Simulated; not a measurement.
H6Al2O2, singlet, geometry from GFN2-xTB (such geometries of metal compounds can be far from the true shape), atoms displaced at random by about 0.05 Å a coordinate. Base run: HF/STO-3G.

The input:
Input:
```yaml
crystal:
  periodic: [false, false, false]
  atoms:
    - {symbol: Al, position_ang: [1.44718059, 0.06702865, 0.00329737]}
    - {symbol: Al, position_ang: [-1.43390168, -0.13521007, 0.03501760]}
    - {symbol: O, position_ang: [-0.14014402, 1.23520759, 0.02152630]}
    - {symbol: H, position_ang: [-0.25193051, 2.18841155, 0.02358988]}
    - {symbol: H, position_ang: [2.00479891, 0.32079246, 1.34657898]}
    - {symbol: H, position_ang: [2.12822148, 0.19088823, -1.41960085]}
    - {symbol: O, position_ang: [0.08637033, -1.17362978, 0.07587736]}
    - {symbol: H, position_ang: [0.32599179, -2.15645083, -0.09764485]}
    - {symbol: H, position_ang: [-2.04096258, -0.31369435, 1.41468408]}
    - {symbol: H, position_ang: [-2.04801262, -0.07838049, -1.45602201]}
basis:
  gaussian:
    orbitals: STO-3G
hamiltonian:
  xc: hf
relax: {}
```

Each row names what was changed in the base input (with any setting that the change needs).

```
change                          ΔE vs base (µEh)  optimiser steps  core-seconds (rough)
------------------------------  ----------------  ---------------  --------------------
base                                         0.0                8                    10
relax = max_displacement: 0.02              -1.6               35                    50
relax = f_tol: 0.0005                       -1.7               12                    20
relax = f_tol: 0.002                        -1.7               12                    20
relax = max_displacement: 0.5               -1.7                7                    10
relax = escape_saddle: false                 0.0                8                    10
relax = f_tol: 0.05                          0.0                8                    10
```
